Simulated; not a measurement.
The numbers below are computed, except where a source is named.
Sc III, configuration [Ne] 3s2 3p5 3d1 4f1 (not the ground configuration).

Code: a radial shooting solver on a logarithmic mesh with Libxc functionals. Model: non-relativistic Kohn-Sham, r2SCAN, spin-polarised, spherical densities, point nucleus; open shells are filled with parallel spins first; meta-GGA in the generalised Kohn-Sham scheme.

Energy parts (eV):
part                      energy
total                 -20627.702
kinetic                20609.715
electron-nucleus      -48313.087
Hartree                 8109.731
exchange-correlation   -1034.061

Orbitals (lengths in bohr, moments of r in powers of bohr; r(max) is where P^2 peaks; r(90%) holds 90 % of the orbital's charge):
orbital  occ.  eigenvalue (eV)   r(max)  r(90%)   <1/r>
1s up       1        -4421.642  0.04837   0.131   20.53
1s down     1        -4421.161  0.04837   0.131   20.53
2s up       1        -507.1050   0.2853   0.536   4.270
2s down     1        -506.4697   0.2853   0.535   4.271
2p up       3        -423.1529   0.2331   0.506   4.188
2p down     3        -422.3282   0.2332   0.506   4.189
3s up       1         -85.1498   0.9231    1.57   1.320
3s down     1         -81.7451   0.9253    1.58   1.311
3p up       3         -62.8479   0.9548    1.71   1.210
3p down     2         -59.5149   0.9585    1.72   1.202
3d up       1         -28.9819   0.9974    2.17  0.9536
3d down     0         -25.7763    1.004    2.19  0.9501
4f up       1          -6.1629    5.241    8.49  0.1943

The highest occupied level is 4f up at -6.163 eV. The configuration is held as typed, so some empty levels lie below it. The spin density at the nucleus is 0.0246 e/bohr^3 (1s -0.3966, 2s -0.0367, 3s 0.4579), a Fermi contact field of 1.29 T.

Cost: the calculation behind this needed 0.19 s on one thread (processor not recorded).
